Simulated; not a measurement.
The numbers below are computed, except where a source is named.
Cm II, configuration [Rn] 5f7 7s2 (the NIST ground configuration). Code: a radial shooting solver on a logarithmic mesh with Libxc functionals. Model: scalar-relativistic Kohn-Sham, PBE, spin-polarised, spherical densities, finite nucleus; open shells are filled with parallel spins first (spin-orbit coupling, left out, can overturn this in heavy ions); Fermi nuclear charge, rms radius 5.8153 fm.

Radial electron density D(r) = 4 pi r^2 rho(r):

```
   r/bohr * D(r) (the largest magnitude, 190, reaches the edge; | marks zero)
0.0008415 |     *
 0.001159 |         *
 0.001596 |             *
  0.00218 |                  *
 0.003003 |                         *
 0.004102 |                                *
 0.005649 |                                     *
 0.007717 |                                        *
  0.01063 |                                      *
  0.01464 |                                   *
  0.01999 |                                    *
  0.02754 |                                              *
  0.03762 |                                                      *
   0.0518 |                                                 *
  0.07134 |                                           *
  0.09746 |                                                  *
   0.1342 |                                                *
   0.1834 |                                 *
   0.2525 |                                      *
   0.3477 |                              *
   0.4751 |              *
   0.6542 |            *
   0.8938 |       *
    1.231 |    *
    1.682 | *
    2.316 |*
    3.189 *
    4.357 *
        6 *
    8.197 *
```

D(r) has 4 maxima, at r = 0.00784, 0.0398, 0.112, 0.274 bohr, and minima at 0.0161, 0.0702, 0.195 bohr, inside which lie 1.82, 10.78, 30.14 electrons.

The run behind this took 0.35 s of wall time on one thread (processor not recorded).
